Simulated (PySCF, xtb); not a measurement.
C2H6AlF, SMILES C[CH2][AlH][F].

GFN2-xTB (xtb) at its own geometry gives an orbital gap of 4.24 eV and a dipole moment of 2.41 D.

The structure is a stationary point at PBE-D3(BJ)/def2-SVP. One conformer was computed; it need not be the lowest.

### Question
What does CAM-B3LYP/def2-TZVP (PySCF) give? (Estimate from the structure and the level; the computed values follow.)

### Answer
gap 9.17 eV (levels -9.23 and -0.05 eV), dipole 1.96 D.
